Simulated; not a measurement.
Species: Lr22+. Configuration: [Hg] 5f1 (the NIST ground configuration). Calculated with a radial shooting solver on a logarithmic mesh with Libxc functionals: scalar-relativistic Kohn-Sham, PBEsol, spin-polarised, spherical densities, finite nucleus; open shells are filled with parallel spins first (spin-orbit coupling, left out, can overturn this in heavy ions); Fermi nuclear charge, rms radius 5.95 fm (estimated from 0.836 A^(1/3) + 0.57 fm).

Radial electron density D(r) = 4 pi r^2 rho(r):

r (bohr)  D(r) (e/bohr)   spin D(r)
0.00169           71.33  -0.0000616
0.001936          81.08  -0.0000697
0.002236          92.07  -0.0000788
0.002562          102.9  -0.0000880
0.002935          113.8  -0.0000979
0.003362          124.4   -0.000109
0.003883          134.8   -0.000121
0.004449          143.3   -0.000136
0.005097          149.9   -0.000154
0.005839          154.0   -0.000179
0.006744          155.4   -0.000216
0.007726          153.8   -0.000268
0.008852          149.6   -0.000342
0.01014           143.9   -0.000448
0.01162           138.1   -0.000593
0.01342           134.1   -0.000795
0.01537           134.3    -0.00103
0.01761           140.1    -0.00130
0.02018           152.1    -0.00157
0.0233            170.0    -0.00180
0.0267            188.3    -0.00190
0.03059           203.2    -0.00180
0.03505           210.0    -0.00137
0.04047           205.5   -0.000336
0.04637           192.2     0.00166
0.05312           176.5     0.00570
0.06086           167.2      0.0139
0.07029           171.0      0.0316
0.08053           186.0      0.0632
0.09226           201.7       0.117
0.1057            205.0       0.199
0.1221            187.7       0.318
0.1399            159.5       0.447
0.1602            137.0       0.563
0.1836            133.4       0.623
0.2103            145.2       0.584
0.2429            155.0       0.421
0.2783            144.7       0.199
0.3188            115.9      0.0209
0.3653            83.52      0.0221
0.4218            61.47       0.317
0.4833            54.04       0.837
0.5537            51.01        1.41
0.6344            44.53        1.77
0.7326            32.92        1.77
0.8394            21.21        1.41
0.9616            11.89       0.906
1.102             5.768       0.461
1.272             2.204       0.169
1.458            0.6952      0.0489
1.67             0.1615      0.0102
1.913           0.02577     0.00144
2.21           0.002283    0.000114
2.532         0.0001373  0.00000616

D(r) has 4 maxima, at r = 0.00669, 0.0356, 0.102, 0.245 bohr, and minima at 0.0143, 0.0633, 0.175 bohr, inside which lie 1.80, 10.72, 30.03 electrons.

Cost: the run behind this took 0.31 s (wall time) on one thread (processor not recorded).
